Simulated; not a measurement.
Values are calculated unless marked as measured or tabulated.
All-electron atom: Cf94+ in [He] 2s2.

Code: a radial shooting solver on a logarithmic mesh with Libxc functionals. Model: non-relativistic Kohn-Sham, LDA (Slater exchange, Perdew-Wang correlation), spin-unpolarised, spherical densities, point nucleus; relativity is left out, which matters for an element this heavy.

Energy parts (eV):
| part | energy |
|---|---|
| total | -322253.89 |
| kinetic | 322240.73 |
| electron-nucleus | -648890.04 |
| Hartree | 6311.73 |
| exchange-correlation | -1916.31 |

Orbitals (lengths in bohr, moments of r in powers of bohr):
orbital	occ.	eigenvalue (eV)	<r>
1s	2	-127231.0	0.01539
2s	2	-31057.28	0.06219

The highest occupied level is 2s at -31057 eV. The electron density at the nucleus is 6.662e+05 e/bohr^3. For comparison, the ionisation energy in NIST's Atomic Spectra Database is 37900 eV (theoretical). In exact Kohn-Sham theory the highest level is minus the ionisation energy, but local and semilocal functionals leave it too shallow, through self-interaction and a potential that decays too fast; potentials with the right tail come closer. Virial ratio -V/T = 2.00004. Summed over all electrons, <r^2> = 0.009657 bohr^2, which gives a Langevin (diamagnetic) susceptibility term of -0.00765 x 10^-6 cm^3/mol.

Cost: the run behind this needed 0.02 s on one thread (processor not recorded).
